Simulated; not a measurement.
Problem. Numerical settings for the rutherfordium ion Rf2+, [Rn] 5f14 7s2. Method: Dirac Kohn-Sham, BLYP, spin-unpolarised, spherical densities, finite nucleus; Fermi nuclear charge, rms radius 5.95 fm (estimated from 0.836 A^(1/3) + 0.57 fm); computed with a radial shooting solver on a logarithmic mesh with Libxc functionals. The defaults (mesh step 0.008 in ln r, mesh end at 40 bohr or more with all orbitals vanishing there, Anderson mixing 0.5 over 9 steps, residual threshold near 1e-9 with the energy settled to 1e-9 hartree or 1e-11 of itself, here a cap of 57 iterations) give E = -38713.821 hartree and 7s1/2 at -20.272 eV in 15 iterations. Run on one thread of a shared host, so times are rough (Arm Neoverse N1): 0.26 s of CPU time, 0.26 s wall, 15 iterations on 2338 mesh points. One setting is changed at a time: mesh step in ln r 0.2; mesh step in ln r 0.02; mesh step in ln r 0.12; mesh end (bohr) 2; mesh end (bohr) 20; residual threshold 0.01; residual threshold 1e-05; mixing 0.05; linear mixing, mixing 1; linear mixing, mixing 0.8; mixing history 20; iteration cap 2. Which runs fail to converge, and which converge to a wrong energy?

Solution. Not converged within the cap: mesh step in ln r 0.2; mesh step in ln r 0.12; linear mixing, mixing 1; linear mixing, mixing 0.8; iteration cap 2. Settled on a wrong energy, with an occupied level pushed above zero by the early mesh end: mesh end (bohr) 2 (+16.8 hartree). Apart from these: no run marked as converged misses the energy by more than 1 mhartree.
